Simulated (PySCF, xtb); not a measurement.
Ga(F)2(vinyl) (C2H3F2Ga), SMILES C=[CH][Ga]([F])[F]. One conformer was computed; it need not be the lowest.

Harmonic wavenumbers (cm⁻¹) from GFN2-xTB run with xtb at its own minimum, in rising order: 62, 85, 120, 133, 267, 416, 462, 466, 503, 900, 944, 998, 1156, 1359, 1637, 3027, 3045, 3070.

### Question
What does PBE-D3(BJ)/def2-SVP (PySCF) give at its own minimum? (Estimate from the structure and the level; the computed values follow.)

### Answer
77, 86, 179, 191, 293, 473, 563, 681, 701, 964, 966, 1002, 1208, 1366, 1605, 3050, 3101, 3147. Paired by order, the mean absolute difference is 59 cm⁻¹ and the zero-point energies are 26.7 and 28.1 kcal/mol.
